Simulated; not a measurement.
A set of 12 reactions (ligand exchange), with CCSD(T)/CBS values in kJ/mol:

```json
{"reaction": "`CO[SiH2][AlH][CH3]` + CH₃SH → `CO[SiH2]SC` + `[CH3][AlH2]`", "ΔE": "-80.2"}
{"reaction": "`O[CH2][GaH2]` + `OCC(F)(F)F` → `FC(F)(F)C[O][GaH2]` + CH₃OH", "ΔE": "-106.3"}
{"reaction": "`C[SiH2][Al]([CH3])[OH]` + `N[SiH2]F` → `C[SiH2]N[SiH2]F` + `[CH3][AlH][OH]`", "ΔE": "-59.9"}
{"reaction": "`B[SiH]([SiH3])Cl` + `C=CS` → `BSC=C` + `[SiH3][SiH2]Cl`", "ΔE": "-124.2"}
{"reaction": "`BCC(B)O` + `N#CO` → `BOC#N` + `BCCO`", "ΔE": "-131.2"}
{"reaction": "`CC(C)[Si](Cl)(Cl)Cl` + `N=C=O` → `O=C=N[Si](Cl)(Cl)Cl` + `CCC`", "ΔE": "-78.9"}
{"reaction": "`O[SiH2][AlH2]` + CH₃SH → `CS[SiH2]O` + `[AlH3]`", "ΔE": "-78.2"}
{"reaction": "`CO[SiH](N)[SiH3]` + `C=CCS` → `C=CCS[SiH3]` + `CO[SiH2]N`", "ΔE": "-69.5"}
{"reaction": "`O=C=[N][Sn]([F])([F])[F]` + HCl → `[F][Sn]([F])([F])[Cl]` + `N=C=O`", "ΔE": "-40.7"}
{"reaction": "`C[S][Al]([OH])[SiH3]` + `[NH2][Al]([OH])[SH]` → `[NH2][Al]([SH])[O][SiH3]` + `C[S][AlH][OH]`", "ΔE": "-102.3"}
{"reaction": "`[SiH3]S[CH2][GeH3]` + `CO[SiH2]N` → `CO[SiH2][NH][GeH3]` + `CS[SiH3]`", "ΔE": "-21.0"}
{"reaction": "`CCB(C)O` + CH₃OH → `CCB(O)OC` + CH₄", "ΔE": "-135.2"}
```

Calculated with an electronic-structure code (gas phase, PBE0-D4/def2-TZVP geometries, no zero-point term in ΔE). CCSD(T)/CBS adds triple-zeta CCSD(T) − MP2 to the extrapolated MP2 energy (def2 sets, frozen cores). This one scheme is used for every species. DFT in def2-TZVPP. B3LYP here is the variant with VWN-RPA as its local correlation; programs differ in this. def2 core potentials past Kr. For Ga, Ge, Sn outer-core shells are correlated without core-valence functions, which leaves a few kJ/mol of doubt a bond. Scalar relativity is left out up to krypton. Each species was taken in one conformer, which may not be the lowest.

(1) Give the mean, mean absolute and largest difference (level minus CCSD(T)/CBS, kJ/mol) for: r2SCAN-D4, B3LYP-D4, ωB97X-V, ωB97M-V, B2PLYP, r2SCAN, PBE0, B3LYP, SCS-MP2/def2-TZVPP, CCSD/def2-TZVPP, MP2/def2-QZVPP, HF/CBS(def2), MP2/CBS(def2), CCSD/CBS(def2). (An estimate is asked.)

The largest T1 diagnostic in the set is 0.018, for `N=C=O` (customary mark 0.02).

CCSD(T)/CBS is a level of theory with its own doubt, and the functionals carry their triple-zeta basis error, so these figures describe this set and don't rank the functionals.

Results:

(1) Computed: 
| level | mean | mean absolute | largest |
| --- | --- | --- | --- |
| r2SCAN-D4 | -0.2 | 3.5 | -10.2 |
| B3LYP-D4 | -1.6 | 3.0 | -7.4 |
| ωB97X-V | 0.4 | 2.0 | 4.4 |
| ωB97M-V | -2.0 | 3.2 | -5.5 |
| B2PLYP | -3.4 | 3.8 | -10.3 |
| r2SCAN | -0.2 | 3.7 | -10.9 |
| PBE0 | 5.5 | 7.8 | 16.2 |
| B3LYP | -1.4 | 5.7 | -15.0 |
| SCS-MP2/def2-TZVPP | -5.3 | 6.4 | -13.3 |
| CCSD/def2-TZVPP | -0.2 | 3.7 | 6.2 |
| MP2/def2-QZVPP | -5.2 | 5.6 | -11.1 |
| HF/CBS(def2) | -12.1 | 13.1 | -35.9 |
| MP2/CBS(def2) | -5.1 | 5.5 | -12.4 |
| CCSD/CBS(def2) | -0.7 | 1.8 | -5.3 |

Wall times of runs on species here (2 to 15 atoms): PBE0-D4/def2-TZVPP single point (44 runs), 0.2 to 15 s each on 2 to 4 threads, plus one NVIDIA H100 GPU for 5 of the runs; r2SCAN-D4/def2-TZVPP single point (44 runs), 0.6 to 18 s each on 2 to 4 threads, plus one NVIDIA H100 GPU for 5 of the runs; wB97X-V/def2-TZVPP single point (44 runs), 0.6 to 16 s each on 2 to 4 threads, plus one NVIDIA H100 GPU for 5 of the runs; MP2/def2-QZVPP single point (34 runs), 5.5 to 43 s each on 2 to 4 threads, plus one NVIDIA H100 GPU for 5 of the runs; PBE0-D4/def2-TZVP relaxation (44 runs), 0.65 s to 2.6 min each on 2 to 4 threads, plus one NVIDIA H100 GPU for 6 of the runs; PBE0-D4/def2-TZVP vibrational analysis (36 runs), 1.5 s to 4.7 min each on 2 to 4 threads, plus one NVIDIA H100 GPU for 2 of the runs. They ran on various AMD EPYC, Arm Neoverse and Intel Xeon processors (where recorded). Some hosts and some GPUs were shared, so the times are rough. The program was a development build.
